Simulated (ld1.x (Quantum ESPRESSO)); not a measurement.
# Pseudopotential generation for osmium: TM, BP86, fully relativistic.

```json
{"Element": "Os (Z = 76)", "Generator": "ld1.x (Quantum ESPRESSO) 7.5", "Type": "norm-conserving Troullier–Martins (Kleinman–Bylander form)", "Functional": "BP86", "Relativity": "fully relativistic", "Frozen core": "[Kr] 4d10 4f14", "Valence charge": "16", "Reference configuration": "5s2 5p6 5d6 6s0 6p0 (charge +2)", "Partial waves": "5p (bound): rc 1.45 bohr; 5d (bound): rc 1.90 bohr; 5f channel at 0.3 Ry: rc 1.85 bohr; 5s (bound): rc 1.65 bohr", "Local potential": "the s channel", "Core correction": "a·sin(br)/r model core inside 1.10 bohr"}
```

Open shells are filled in proportion to 2j + 1 (rel_dist='average').

All-electron outer shells of the reference configuration (BP86, scalar-relativistic, ld1.x):

```tsv
shell	level (eV)	outermost node (bohr)	outermost maximum (bohr)
5s	-108.87	0.51	0.91
4f	-69.27	–	0.40
5p	-68.16	0.55	1.03
5d	-23.06	0.60	1.34
6s	-20.92	1.20	2.33
6p	-13.69	1.41	2.88
```

Does the potential have ghost states?

No extra level below or beside the all-electron valence levels (p1/2, p3/2, d3/2, d5/2, f5/2, f7/2, s tested).

Tests: 5s2 5p6 5d6 6s2 6p0; 5s2 5p6 5d6 6s1 6p0; 5s2 5p6 5d5 6s0 6p0; 5s2 5p6 5d6 6s0 6p1; 5s2 5p6 5d7 6s1 6p0; 5s1 5p6 5d6 6s2 6p0; 5s2 5p6 5d7 6s0 6p0. Which has the largest error in its energy relative to the reference configuration, and how large is it?

5s1 5p6 5d6 6s2 6p0, with +7321 meV (all-electron minus pseudo) on +71.39 eV.

Run time: the run behind this took 3 s of wall time on one thread (processor not recorded).
